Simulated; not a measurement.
Am III, configuration [Rn] 5f5.5 6d1 7p0.5 (fractional occupations, a model configuration). All-electron calculation, scalar-relativistic Kohn-Sham, SCAN, spin-polarised, spherical densities, finite nucleus; open shells are filled with parallel spins first (spin-orbit coupling, left out, can overturn this in heavy ions); meta-GGA in the generalised Kohn-Sham scheme; Fermi nuclear charge, rms radius 5.9048 fm. Program: a radial shooting solver on a logarithmic mesh with Libxc functionals.

Normalised radial functions P(r) = r R(r), r in bohr:

```
   r/bohr * 6s down, o 5f up, + 6d up (the largest magnitude, 1.02, reaches the edge; | marks zero, & curves that meet)
 0.001923                             &  *
 0.002648                             &  *
 0.003647                             &   *
 0.005023                             &   *
 0.006917                             &  *
 0.009526                             & *
  0.01322                             &*
  0.01821                           * &
  0.02508                         *   o+
  0.03454                        *    o +
  0.04756                         *   |o +
  0.06549                             | & +
  0.09092                             |   &  *
   0.1252                             | +   * o
   0.1724                         * + |           o
   0.2375                  *     +    |            o
    0.327                         + * |       o
   0.4503                         o   |  +         *
   0.6202           o                 |        +*
   0.8609    o            *           |    +
    1.186  *  o                +      |
    1.633       *    &                |
    2.248          +        *o        |
    3.096               +         o * |
    4.264                      +     o*
    5.919                           + &
    8.152                             &
    11.23                             &
```

6s down: eigenvalue -70.015 eV, 5 radial nodes at r = 0.0145, 0.0601, 0.155, 0.339, 0.731 bohr, <r> = 1.38 bohr, 90 % of the charge inside 1.97 bohr. 5f up: eigenvalue -24.391 eV, 1 radial node at r = 0.409 bohr, <r> = 1.23 bohr, 90 % of the charge inside 1.94 bohr. 6d up: eigenvalue -17.101 eV, 3 radial nodes at r = 0.148, 0.393, 0.992 bohr, <r> = 2.48 bohr, 90 % of the charge inside 3.70 bohr.

Run time: the calculation behind this took 0.7 s on one thread (processor not recorded).
